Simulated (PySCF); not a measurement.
cyclo-B5N5, neutral singlet in the gas phase. The multiplicity was assumed; other spin states weren't computed. The geometry has D5h symmetry (within 0.05 Å) and had no frequency check at the DFT level, so a distortion to lower symmetry isn't ruled out.

Cartesian coordinates (Å):
```xyz
10

B      1.9245    -0.0021     0.0050
N      1.8193     1.3188    -0.0010
B      0.5967     1.8297    -0.0052
N     -0.6920     2.1378    -0.0087
B     -1.5557     1.1329    -0.0077
N     -2.2470     0.0024    -0.0059
B     -1.5582    -1.1295    -0.0004
N     -0.6967    -2.1364     0.0053
B      0.5927    -1.8309     0.0083
N      1.8164    -1.3227     0.0103
```
Charge 0, multiplicity 1.

All levels are single points at this geometry (CAM-B3LYP-D3(BJ)/def2-SVP); Pople sets use spherical d functions. Orbital energies aren't observables, and empty levels follow the basis.

PBE0-D3(BJ)/def2-SVP in PySCF gives gap (eV) = 8.02.

Problem. Estimate the gap (eV) from each of these levels: CAM-B3LYP-D3(BJ)/def2-SVP in PySCF; PBE-D3(BJ)/def2-SVP in PySCF; B3LYP/3-21G in PySCF; B3LYP/6-311+G** in PySCF; HF/6-31G* in PySCF.

Solution. 
```tsv
level	gap (eV)
CAM-B3LYP-D3(BJ)/def2-SVP in PySCF	10.29
PBE-D3(BJ)/def2-SVP in PySCF	5.82
B3LYP/3-21G in PySCF	7.53
B3LYP/6-311+G** in PySCF	6.97
HF/6-31G* in PySCF	14.85
```
